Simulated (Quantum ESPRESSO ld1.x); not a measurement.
The numbers below are computed, except where a source is named.
One sound ld1.x (Quantum ESPRESSO 7.5) input for neutral plutonium gives E = -29556.612 hartree in 39 iterations:

```
 &input
    zed=94.0,
    iswitch=1,
    rel=1,
    lsd=1,
    dft='PZ',
    config='[Rn] 5f6 7s2',
    prefix='ld1',
    max_out_wfc=37,
    file_charge='ld1.rho',
 /
```

Changed or added lines, one case at a time, and what came of them:

- config='[Yb] 5f6 7s2': refused. The program stops in el_config with "wrong core: Yb": the cores known are He, Ne, Ar, Kr, Xe, Hg and Rn.
- noscf=.true.: refused. The program stops in ld1_readin with "hydrogenic levels available only with lsd=0": noscf gives hydrogenic levels and needs lsd = 0.
- rel=3: refused. The program stops in ld1_readin with "wrong rel": rel takes 0, 1 or 2.
- config='[Rn] 5f6 7s': refused. The program stops in el_config with "no occupancy field?": each term needs its occupation.
- beta=0.005: not converged. So little new potential is mixed in that the limit of 200 iterations comes first; the energy is off by +0.1023 hartree.
- xmin=-1.0: refused. The program stops in ld1_readin with "wrong xmin": xmin is refused above -2.
- dft='M06L': refused. The program stops in ld1_setup with "meta-GGA not implemented for LSDA": ld1.x has meta-GGAs only without spin and for rel = 0 or 1.
